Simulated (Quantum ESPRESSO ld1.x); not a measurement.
Values are calculated unless marked as measured or tabulated.
Q: Coulomb parameter of the 5f shell of the californium ion Cf3+ in the model configuration [Rn] 5f8 7s1, as a second difference U = [E(n + 0.5) + E(n - 0.5) - 2 E(n)] / (0.5)^2 with all orbitals relaxed. "Bare": the charge of the atom changes with n. "Screened": the 7s shell takes up the change at fixed total charge, which measures U(5f,5f) + U(7s,7s) - 2 U(5f,7s). Level of theory: scalar-relativistic Kohn-Sham, LDA (Slater exchange, Perdew-Zunger correlation), spin-unpolarised, spherical densities, point nucleus (ld1.x of Quantum ESPRESSO 7.5). Estimate both.

A: U(bare) = 15.959 eV, U(screened by 7s) = 4.701 eV, against the Slater integral F0(5f,5f) = 22.754 eV with frozen orbitals.

Time and hardware: 5 timed runs behind this needed 0.75 to 0.9 s of wall time each (median 0.8 s), on one thread (processor not recorded).
